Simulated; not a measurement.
A set of 12 reactions (ligand exchange), with CCSD(T)/CBS values in kJ/mol:

```csv
reaction,ΔE
`BO[SiH2][SiH2]O` + CH₃SH → `BO[SiH2]SC` + `O[SiH3]`,-80.5
`[F][InH][CH2]O[SiH3]` + `CNC` → `C[N](C)[InH][F]` + `CO[SiH3]`,-42.0
`C=C[CH2][AlH][CH3]` + `[SiH3][TeH]` → `[CH3][AlH][Te][SiH3]` + `C=CC`,-127.6
`COBO[SiH3]` + H–F → `FBO[SiH3]` + CH₃OH,-4.9
`O=C[SiH2][SnH2][OH]` + H–F → `O=C[SiH2]F` + `[OH][SnH3]`,-87.2
`CO[SiH2]S[SiH2]F` + `[OH][GeH3]` → `F[SiH2][O][GeH3]` + `CO[SiH2]S`,-50.5
`[CH3][AlH][Zn][CH3]` + NH₃ → `[CH3][Zn][NH2]` + `[CH3][AlH2]`,3.3
`[CH3][AlH][Zn][CH3]` + `O[SiH](F)F` → `[CH3][AlH][O][SiH](F)F` + `[CH3][ZnH]`,-151.0
`N[Si@H]1O[C@H]1Cl` + H–F → `F[Si@H]1O[C@@H]1Cl` + NH₃,-59.5
`[CH3][Sc]([NH2])[F]` + NH₃ → `[NH2][Sc]([NH2])[F]` + CH₄,-124.3
`[CH3][Ga]([CH3])[SiH3]` + `O[AsH2]` → `[SiH3]O[AsH2]` + `[CH3][GaH][CH3]`,-72.8
`[CH3][Ga]([CH3])[SiH3]` + `O[SiH3]` → `[CH3][Ga]([CH3])[O][SiH3]` + SiH₄,-83.0
```

Program: an electronic-structure code. Geometries: PBE0-D4/def2-TZVP. ΔE: electronic, gas phase. CCSD(T)/CBS adds triple-zeta CCSD(T) − MP2 to the extrapolated MP2 energy (def2 sets, frozen cores). This one scheme is used for every species. Functionals use def2-TZVPP. B3LYP here is the variant with VWN-RPA as its local correlation; programs differ in this. Elements past krypton have def2 core potentials. For As, Ga, Ge, In, Sc, Sn, Te outer-core shells are correlated without core-valence functions, which leaves a few kJ/mol of doubt a bond. Scalar relativity is left out up to krypton. One conformer a species, not always the lowest.

(1) Give the mean, mean absolute and largest difference (level minus CCSD(T)/CBS, kJ/mol) for: PBE-D4, PBE0-D4, B3LYP-D4, ωB97X-V, B2PLYP, r2SCAN, PBE0, B3LYP, MP2/def2-TZVPP, SCS-MP2/def2-TZVPP, CCSD(T)/def2-TZVPP, HF/def2-QZVPP, MP2/def2-QZVPP, SCS-MP2/def2-QZVPP. (Estimate.)

The largest T1 diagnostic in the set is 0.016, for `C[N](C)[InH][F]` (customary mark 0.02).

CCSD(T)/CBS is a level of theory with its own doubt, and the functionals carry their triple-zeta basis error, so these figures describe this set and don't rank the functionals.

Answers

(1) The program gave:
```csv
level,mean,mean absolute,largest
PBE-D4,11.5,12.6,23.5
PBE0-D4,8.5,9.3,15.5
B3LYP-D4,-0.8,3.7,-8.1
ωB97X-V,-1.1,4.0,-10.4
B2PLYP,-4.9,5.8,-15.5
r2SCAN,1.0,6.1,18.9
PBE0,7.4,9.1,16.7
B3LYP,-2.7,6.7,-18.0
MP2/def2-TZVPP,-5.0,5.4,-10.6
SCS-MP2/def2-TZVPP,-7.9,7.9,-16.6
CCSD(T)/def2-TZVPP,-1.5,2.6,-5.6
HF/def2-QZVPP,-16.8,17.4,-46.6
MP2/def2-QZVPP,-4.5,5.3,-11.9
SCS-MP2/def2-QZVPP,-7.5,7.5,-14.5
```

Wall-clock times of runs on species here (2 to 14 atoms): PBE-D4/def2-TZVPP single point (41 runs), 0.2 to 4.9 s each on 2 to 4 threads, plus one NVIDIA H100 GPU for 2 of the runs; wB97X-V/def2-TZVPP single point (41 runs), 0.4 to 14 s each on 2 to 4 threads, plus one NVIDIA H100 GPU for 2 of the runs; MP2/def2-QZVPP single point (28 runs), 3.4 to 47 s each on 2 to 4 threads, plus one NVIDIA H100 GPU for 2 of the runs; PBE0-D4/def2-TZVP vibrational analysis (38 runs), 1.2 s to 3.9 min each on 2 to 4 threads, plus one NVIDIA H100 GPU for 3 of the runs. They ran on various AMD EPYC, Arm Neoverse and Intel Xeon processors (where recorded). Some hosts and some GPUs were shared with other jobs. The program was a development build.
